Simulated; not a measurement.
`[F][Al]1[BH][CH2]1` + NH₃ → `[NH2][Al]1[BH][CH2]1` + H–F at 400 K and 1 bar (ligand exchange at the Al–F bond).

Isolated molecules relaxed with PBE0-D4/def2-TZVP; ΔE leaves out vibrations. CBS: MP2 limit from def2 TZ/QZ plus the TZ coupled-cluster correction, frozen cores. This one scheme is used for every species. Each species was taken in one conformer, which may not be the lowest.

```tsv
species	CCSD(T)/CBS energy (Eh)	H − E (kJ/mol)	S (J/(mol·K))
`[F][Al]1[BH][CH2]1`	-406.47307	129.5	332.0
NH₃	-56.50880	104.2	203.1
`[NH2][Al]1[BH][CH2]1`	-362.54955	194.1	350.9
H–F	-100.39570	36.5	182.2
```

H − E and S are ideal-gas, rigid-rotor, harmonic terms from PBE0-D4/def2-TZVP, for one conformer and one mirror image of each species. 1 Eh = 2625.50 kJ/mol, R = 8.31446 J/(mol·K).

Problem. By hand: ΔE, ΔH, ΔS and ΔG.

Solution. ΔE = (-362.54955) + (-100.39570) − (-406.47307) − (-56.50880) = 0.03662 Eh = 96.1 kJ/mol. Δ(H − E) = 194.1 + 36.5 − 129.5 − 104.2 = -3.1, so ΔH = 93.0 kJ/mol. ΔS = 350.9 + 182.2 − 332.0 − 203.1 = -2.0 J/(mol·K). ΔG = 93.0 − 400 × (-2.0)/1000 = 93.8 kJ/mol.

Problem. By hand: the equilibrium constant, and the temperature at which ΔG would vanish if ΔH and ΔS stayed fixed.

Solution. log₁₀ K = −ΔG/(RT ln 10) = -12.2. ΔH and −TΔS have one sign here, so there is no such temperature.

The number of gas molecules stays the same, so ΔS is small and ΔH decides. A doubt of 5 kJ/mol in ΔE shifts log₁₀ K by 0.7 here. Other conformers and mirror images would add mixing entropy, several J/(mol·K) or more a flexible species. These are equilibria of isolated gas molecules and say nothing of rates. Largest T1 diagnostic: 0.014 (customary marks: 0.02 for closed shells, 0.045 for open ones).

ΔS is within the doubt of such terms, so its sign, and with it that verdict, could turn.

Wall-clock times of runs on species here (2 to 9 atoms): PBE0-D4/def2-TZVP relaxation (4 runs), 0.76 to 30 s each; PBE0-D4/def2-TZVP vibrational analysis (4 runs), 1.2 to 98 s each. They ran on 2 threads of various AMD EPYC and Arm Neoverse processors (where recorded). Some hosts were shared, and the program was a development build.
